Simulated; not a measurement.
Born–Oppenheimer molecular dynamics of BCl2H3O2 (8 atoms, charge 0, multiplicity 1). It starts at the highest image of a converged band, a first-order saddle point between two minima.

Theory: RKS PBE0-D4/def2-SVP.

```yaml
ensemble: NVE (velocity Verlet)
time_step: 0.5 fs
steps_asked: 200
starting_velocities_drawn_for: 300 K
seed: 10787
```

Frames 5 fs apart, positions in Å, forces in eV/Å.

Velocities at 10.0 fs (Å/ps):

```
B -3.18 4.39 -5.40
Cl -2.64 -0.09 -0.36
O 0.60 0.13 -3.29
H -0.80 11.18 -5.49
Cl 1.76 -1.25 2.77
O 3.19 0.91 -0.79
H 2.02 -5.43 7.84
H 3.54 -22.00 35.63
```

```xyz
8
Properties=species:S:1:pos:R:3:forces:R:3 time_fs=10.0 energy_less_start_eV=0.041 T=249
B -0.001 0.361 -0.085 -0.64 0.19 -0.65
Cl -0.103 -0.292 2.148 0.25 -0.31 0.86
O 1.224 0.071 -0.542 0.06 1.03 0.69
H 1.164 -0.745 -0.997 0.33 -1.48 -0.85
Cl -1.467 -0.381 -0.782 -0.10 -0.08 -0.16
O -0.145 1.652 0.483 0.71 1.15 -0.19
H -1.002 2.072 0.419 -0.45 -0.05 -0.19
H -0.019 1.061 1.643 -0.16 -0.46 0.49
8
Properties=species:S:1:pos:R:3:forces:R:3 time_fs=15.0 energy_less_start_eV=-0.082 T=407
B -0.019 0.390 -0.120 0.64 1.29 -0.67
Cl -0.116 -0.295 2.151 -0.01 -2.71 1.92
O 1.226 0.074 -0.556 -0.41 -1.55 -0.67
H 1.198 -0.776 -1.074 0.18 1.31 0.85
Cl -1.459 -0.387 -0.769 -0.55 -0.29 -0.32
O -0.126 1.664 0.475 -0.39 0.66 -0.97
H -1.022 2.034 0.437 0.33 -0.21 -0.10
H -0.008 0.934 1.867 0.20 1.50 -0.05
8
Properties=species:S:1:pos:R:3:forces:R:3 time_fs=20.0 energy_less_start_eV=-0.247 T=619
B -0.024 0.444 -0.169 1.35 0.53 -0.44
Cl -0.128 -0.312 2.165 0.20 0.12 1.49
O 1.222 0.068 -0.571 -0.43 1.26 0.86
H 1.274 -0.718 -1.084 -0.09 -1.04 -0.56
Cl -1.455 -0.396 -0.758 -0.59 -0.13 -0.36
O -0.108 1.686 0.454 -0.19 0.23 -1.02
H -1.024 1.973 0.431 -0.21 0.27 0.04
H 0.034 1.017 2.106 -0.04 -1.24 0.00
8
Properties=species:S:1:pos:R:3:forces:R:3 time_fs=25.0 energy_less_start_eV=-0.418 T=838
B -0.003 0.510 -0.228 0.27 -0.28 -0.35
Cl -0.139 -0.332 2.189 0.00 -0.89 1.28
O 1.214 0.069 -0.582 0.64 0.08 -0.22
H 1.312 -0.731 -1.113 -0.41 0.27 0.30
Cl -1.454 -0.405 -0.749 -0.20 0.23 -0.25
O -0.097 1.712 0.418 -0.56 0.33 -0.89
H -1.031 1.956 0.432 0.14 0.20 0.13
H 0.077 0.924 2.337 0.12 0.06 0.00
8
Properties=species:S:1:pos:R:3:forces:R:3 time_fs=30.0 energy_less_start_eV=-0.505 T=950
B 0.024 0.570 -0.294 -1.13 -0.71 0.11
Cl -0.150 -0.357 2.222 0.03 -0.36 1.04
O 1.215 0.076 -0.593 1.30 -0.48 -0.77
H 1.265 -0.747 -1.112 -0.33 0.66 0.51
Cl -1.454 -0.413 -0.742 0.25 0.56 -0.21
O -0.092 1.743 0.369 -0.34 0.52 -0.60
H -1.021 1.988 0.462 0.18 0.01 0.03
H 0.156 0.843 2.585 0.04 -0.18 -0.10
8
Properties=species:S:1:pos:R:3:forces:R:3 time_fs=35.0 energy_less_start_eV=-0.532 T=987
B 0.030 0.615 -0.358 -0.89 -0.82 0.66
Cl -0.162 -0.387 2.262 0.29 0.60 1.14
O 1.232 0.083 -0.610 0.34 1.45 0.22
H 1.160 -0.729 -1.073 -0.01 -1.26 -0.66
Cl -1.454 -0.417 -0.737 0.51 0.71 -0.24
O -0.091 1.781 0.310 0.33 0.26 -0.62
H -0.994 2.030 0.498 -0.31 0.00 -0.02
H 0.242 0.752 2.800 -0.25 -0.94 -0.49
8
Properties=species:S:1:pos:R:3:forces:R:3 time_fs=40.0 energy_less_start_eV=-0.522 T=974
B 0.016 0.642 -0.408 0.27 -0.73 0.96
Cl -0.172 -0.414 2.308 -0.52 -1.09 -0.14
O 1.253 0.098 -0.631 -1.43 -0.99 -1.10
H 1.062 -0.785 -1.058 0.69 1.33 0.66
Cl -1.449 -0.416 -0.733 0.48 0.67 -0.24
O -0.088 1.824 0.243 -0.36 0.12 -0.46
H -0.986 2.058 0.521 0.34 -0.21 -0.26
H 0.315 0.536 2.962 0.53 0.89 0.57
8
Properties=species:S:1:pos:R:3:forces:R:3 time_fs=45.0 energy_less_start_eV=-0.536 T=992
B 0.008 0.654 -0.436 0.84 -0.39 0.94
Cl -0.184 -0.447 2.355 0.76 1.03 1.36
O 1.256 0.112 -0.663 -1.30 1.73 0.22
H 1.083 -0.751 -0.993 0.21 -1.38 -0.57
Cl -1.442 -0.411 -0.731 0.37 0.56 -0.16
O -0.087 1.867 0.167 0.23 -0.47 -0.67
H -0.961 2.057 0.504 -0.35 0.06 -0.02
H 0.446 0.426 3.170 -0.76 -1.13 -1.10
8
Properties=species:S:1:pos:R:3:forces:R:3 time_fs=50.0 energy_less_start_eV=-0.644 T=1132
B 0.016 0.656 -0.445 0.16 -0.20 0.49
Cl -0.193 -0.475 2.409 -1.15 -1.09 -1.15
O 1.240 0.136 -0.696 -0.27 -0.69 -0.39
H 1.180 -0.802 -0.976 0.07 0.98 0.20
Cl -1.432 -0.402 -0.730 0.19 0.41 -0.02
O -0.086 1.904 0.083 -0.28 -0.51 -0.22
H -0.962 2.057 0.459 0.13 0.06 -0.21
H 0.481 0.154 3.228 1.14 1.04 1.30
8
Properties=species:S:1:pos:R:3:forces:R:3 time_fs=55.0 energy_less_start_eV=-0.630 T=1112
B 0.028 0.654 -0.443 -0.81 0.13 0.05
Cl -0.206 -0.507 2.460 1.12 0.64 1.39
O 1.220 0.160 -0.733 1.36 -0.29 -0.15
H 1.301 -0.775 -0.953 -0.34 0.30 -0.02
Cl -1.421 -0.391 -0.729 -0.02 0.22 0.14
O -0.088 1.933 -0.005 -0.20 -0.50 0.07
H -0.960 2.076 0.378 0.03 0.16 -0.15
H 0.632 -0.015 3.406 -1.13 -0.66 -1.33
8
Properties=species:S:1:pos:R:3:forces:R:3 time_fs=60.0 energy_less_start_eV=-0.632 T=1116
B 0.024 0.654 -0.439 -0.40 0.19 -0.55
Cl -0.214 -0.536 2.518 -1.13 -0.39 -1.11
O 1.218 0.183 -0.771 1.12 1.17 0.34
H 1.344 -0.729 -0.949 -0.20 -1.19 -0.30
Cl -1.409 -0.378 -0.727 -0.30 -0.04 0.25
O -0.091 1.956 -0.093 0.04 -0.33 0.28
H -0.962 2.133 0.264 -0.26 0.23 -0.03
H 0.625 -0.270 3.394 1.12 0.38 1.13
8
Properties=species:S:1:pos:R:3:forces:R:3 time_fs=65.0 energy_less_start_eV=-0.612 T=1091
B 0.011 0.659 -0.448 0.68 0.27 -1.04
Cl -0.226 -0.566 2.572 0.98 0.03 0.98
O 1.234 0.211 -0.807 0.47 -1.54 0.14
H 1.314 -0.764 -0.975 -0.37 1.57 0.23
Cl -1.401 -0.365 -0.723 -0.59 -0.36 0.27
O -0.097 1.973 -0.175 -0.54 0.16 0.65
H -0.982 2.232 0.124 0.37 -0.10 -0.24
H 0.738 -0.494 3.493 -1.00 -0.04 -0.99
```

Of the whole run (100 fs, mean temperature of the second half 1096 K): The conserved energy stayed within 0.21 meV per atom of its start (net change 0.14 meV per atom), so the integration is sound. The system heated up, since it started high on the potential surface and ran downhill. A run of 0.1 ps of so small a system gives no equilibrium averages. The orbitals stay closed-shell, which can raise the energy where a bond breaks towards radicals; this wasn't checked here.

The run took 12 min on 2 threads of Arm Neoverse N1 (shared host), peak memory 0.19 GiB.
